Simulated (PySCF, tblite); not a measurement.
Isomers of C4H14SSi2, one GFN2-xTB conformer each. Single-point energies are computed at PBE0/pcSseg-1 (PySCF, gas phase, no added dispersion term), electronic only.

```csv
SMILES,GFN2-xTB relative energy (kcal/mol)
CCS[SiH2]CC[SiH3],29.3
CC(C)(C)[SiH2]S[SiH3],0.0
C[SiH2]SCCC[SiH3],27.5
C[C@@H](CS)C[SiH2][SiH3],49.0
CCSC[SiH2]C[SiH3],51.5
```

Conformers: `[CH3:1][CH2:2][S:3][SiH2:4][CH2:5][CH2:6][SiH3:7]` with C1–C2–S3–Si4 70°, C2–S3–Si4–C5 -100°, S3–Si4–C5–C6 -56°, Si4–C5–C6–Si7 178°; `[CH3:1][C:2]([CH3:3])([CH3:4])[SiH2:5][S:6][SiH3:7]` with C2–Si5–S6–Si7 180°; `[CH3:1][SiH2:2][S:3][CH2:4][CH2:5][CH2:6][SiH3:7]` with C1–Si2–S3–C4 97°, Si2–S3–C4–C5 -66°, S3–C4–C5–C6 -57°, C4–C5–C6–Si7 -64°; `[CH3:1][C@@H:2]([CH2:3][SH:4])[CH2:5][SiH2:6][SiH3:7]` with C1–C2–C3–S4 70°, C2–C3–S4–H -70°, C1–C2–C5–Si6 175°, C2–C5–Si6–Si7 -165°; `[CH3:1][CH2:2][S:3][CH2:4][SiH2:5][CH2:6][SiH3:7]` with C1–C2–S3–C4 -102°, C2–S3–C4–Si5 65°, S3–C4–Si5–C6 165°, C4–Si5–C6–Si7 56°.

Question: What does PBE0/pcSseg-1 give for the same structures?

Answer: 
```tsv
SMILES	PBE0/pcSseg-1 E (Eh)	PBE0/pcSseg-1 (kcal/mol)	GFN2-xTB (kcal/mol)	point group
CC(C)(C)[SiH2]S[SiH3]	-1137.43396	0.0	0.0	Cs
C[SiH2]SCCC[SiH3]	-1137.40693	17.0	27.5	C1
CCS[SiH2]CC[SiH3]	-1137.40454	18.5	29.3	C1
CCSC[SiH2]C[SiH3]	-1137.38345	31.7	51.5	C1
C[C@@H](CS)C[SiH2][SiH3]	-1137.37654	36.0	49.0	C1
```

Both levels put the same isomer lowest; measured from each level's own lowest isomer, the values differ by up to 19.8 kcal/mol (CCSC[SiH2]C[SiH3]: 51.5 against 31.7). As drawn, the highest has an S–H bond and an Si–Si bond, which the lowest lacks. Neighbours under 2.5 kcal/mol apart (C[SiH2]SCCC[SiH3] and CCS[SiH2]CC[SiH3]) can change places with a better method, another conformer or zero-point energy.

Question: Which frontier levels, dipoles and rotational constants go with these structures?

Answer: 
```json
{"SMILES": "CC(C)(C)[SiH2]S[SiH3]", "HOMO (eV, PBE0/pcSseg-1)": "-7.19", "LUMO (eV)": "0.03", "dipole (D)": "1.26", "A, B, C (MHz)": "3224, 679.2, 647.6"}
{"SMILES": "C[SiH2]SCCC[SiH3]", "HOMO (eV, PBE0/pcSseg-1)": "-6.74", "LUMO (eV)": "0.58", "dipole (D)": "2.17", "A, B, C (MHz)": "2527, 681.0, 623.2"}
{"SMILES": "CCS[SiH2]CC[SiH3]", "HOMO (eV, PBE0/pcSseg-1)": "-6.73", "LUMO (eV)": "0.49", "dipole (D)": "1.72", "A, B, C (MHz)": "2329, 598.3, 554.4"}
{"SMILES": "CCSC[SiH2]C[SiH3]", "HOMO (eV, PBE0/pcSseg-1)": "-6.11", "LUMO (eV)": "0.42", "dipole (D)": "1.43", "A, B, C (MHz)": "2760, 574.0, 543.8"}
{"SMILES": "C[C@@H](CS)C[SiH2][SiH3]", "HOMO (eV, PBE0/pcSseg-1)": "-6.86", "LUMO (eV)": "0.17", "dipole (D)": "2.07", "A, B, C (MHz)": "2331, 620.4, 552.7"}
```

Question: What happens when harmonic zero-point energies from GFN2-xTB frequencies are added?

Answer: 
```
                  SMILES  ZPE (kcal/mol)  electronic (kcal/mol)  with ZPE (kcal/mol)
   CC(C)(C)[SiH2]S[SiH3]           102.7                    0.0                  0.0
       C[SiH2]SCCC[SiH3]           101.6                   17.0                 15.9
       CCS[SiH2]CC[SiH3]           101.8                   18.5                 17.6
       CCSC[SiH2]C[SiH3]           100.6                   31.7                 29.6
C[C@@H](CS)C[SiH2][SiH3]           100.0                   36.0                 33.4
```

The zero-point energies span 2.7 kcal/mol. The order is unchanged.

Wall time of the runs with 21 atoms in the input: PBE0/pcSseg-1 NMR shielding in PySCF (5 runs), 49 to 87 s each. They ran on one thread of various Arm Neoverse and Intel Xeon processors. Each time covers all that its run computed. The hosts were shared, so the times are rough.
